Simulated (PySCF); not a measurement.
**NMR parameters of Mo(CMe)(OH)3**

Mo(CMe)(OH)3, C2H6MoO3.

Bonds: Mo1-C2 1.716 Å, Mo1-O7 1.905 Å, Mo1-O9 1.884 Å, Mo1-O11 1.884 Å, C2-C3 1.469 Å. C3 carries H4, H5, H6; O7 carries H8; O9 carries H10; O11 carries H12.

GIAO calculations in PySCF 2.14.0 with density-fitted response routines on the PBE0-D3(BJ)/def2-SVP structure: isolated species, scalar relativity only through the core potential, equivalent atoms averaged; basis pcSseg-1 (def2-TZVP on Mo).

Question: Give the isotropic shieldings (ppm) with B3LYP, PBE0.

Answer: 
```tsv
atoms	environment	B3LYP	PBE0
O7/O9/O11	oxygen bonded to Mo, H	89.2	95.0
C2	carbon bonded to C, Mo	-134.3	-129.0
C3	carbon bonded to C, 3 H	143.6	148.3
H8/H10/H12	hydrogen on an oxygen bonded to Mo	23.50	23.40
H4/H5/H6	hydrogen on a carbon bonded to C	28.96	28.81
HOMO–LUMO gap (eV)	–	5.53	6.01
```

Question: And the chemical shifts, against references computed in the same way?

Answer: 
```tsv
atoms	nucleus, reference	B3LYP	PBE0
O7/O9/O11	¹⁷O, H2O	244.8	239.6
C2	¹³C, TMS	313.6	313.4
C3	¹³C, TMS	35.6	36.1
H8/H10/H12	¹H, TMS	7.89	7.86
H4/H5/H6	¹H, TMS	2.43	2.45
```

Question: Which part of the shielding of O7/O9/O11 depends on the functional?

Answer: Diamagnetic: B3LYP 391, PBE0 391 ppm; paramagnetic: B3LYP -302, PBE0 -296 ppm. The diamagnetic part, set mainly by inner electrons, hardly moves; the paramagnetic part goes with low-lying magnetically allowed excitations and carries the spread.

Mo is described by an effective core potential, so it has no shielding of its own here; spin–orbit effects on the atoms bonded to it, which can be large, are absent, and the values of these neighbours are rough. The averaged O atoms aren't alike in the static structure (σ from 66 to 101 ppm); the average presumes fast exchange among these sites. Experimental scales use liquid or dissolved standards, which lie at an offset from isolated H2O (liquid H2O: subtract about 36 ppm).

Wall-clock times with 12 atoms in the input: B3LYP/pcSseg-1 Mo:def2-TZVP NMR shielding, 9.8 s; PBE0/pcSseg-1 Mo:def2-TZVP NMR shielding, 14 s. They ran on one thread of AMD EPYC 9B45. This isn't a like-for-like benchmark. The hosts were shared with other jobs, which can slow a run.
